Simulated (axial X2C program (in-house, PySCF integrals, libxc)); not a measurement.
**Working with the constants of TsO**

A bond curve at the BLYP level, with spin–orbit coupling, was computed with an in-house relativistic program for diatomic molecules (basis Ts dyall-v2z [12s14p10d6f], O dyall-v2z [5s5p1d] (cores contracted in-house)) for the state Ω = 3/2 (⟨Sz⟩ = 0.56, ⟨Lz⟩ = 0.94 at BLYP). Its fit gives Re = 2.2393 Å, ωe = 479.7 cm⁻¹, ωexe = 2.93 cm⁻¹ and αe = 1.606e-03 cm⁻¹; the masses are 294.0000 and 15.9949 u. Two-component means X2C with spin–orbit coupling and atomic mean-field Coulomb and Gaunt terms.

Question: Find the reduced mass, Be and the force constant.

Answer: From the BLYP values: μ = 15.1696 u. Be = 16.8576/(μ Re²) = 0.2216 cm⁻¹. k = 5.8918×10⁻⁷ μ ωe² = 2.06 mdyn/Å.

Question: A Morse curve ties αe to the other constants (Pekeris). How well does that hold?

Answer: αe(Morse) = 6Be²/ωe × (√(ωexe/Be) − 1) = 1.619e-03 cm⁻¹; the BLYP curve gives 1.606e-03 cm⁻¹, a ratio of 1.01.

Question: Where do the fundamental and the first overtone lie?

Answer: ν(1←0) = ωe − 2ωexe = 473.8 cm⁻¹; ν(2←0) = 2ωe − 6ωexe = 941.8 cm⁻¹.

Question: Estimate De from a Morse curve and compare with the computed well depth of 2.560 eV to Ts + O.

Answer: De(Morse) = ωe²/(4ωexe) = 2.434 eV against 2.560 eV computed, a ratio of 0.95. For De the Morse form works well here.

Question: The dipole moment p changes by 0.81 D/Å at Re. What harmonic infrared intensity follows?

Answer: I = 42.256 × (dp/dR)²/μ = 1.8 km/mol.

The state is a single determinant with fixed occupations, the lowest that a limited PBE0 search found. De is counted from the lowest determinant-based energies of the atoms at the same level, without counterpoise correction. Density functionals use the spin component along the axis (collinear). The 2c atoms are single determinants rather than J levels; their spin–orbit lowering is only partly caught, and De is too large by that part. This holds for BLYP. The functionals have no current-density term, which raises determinants with orbital currents, atoms included.

A run of the calculation behind this (2 atoms in its input) took 3.9 s (wall time) on one thread of Intel Xeon at 2.3 GHz. The host was shared, so the time is rough.
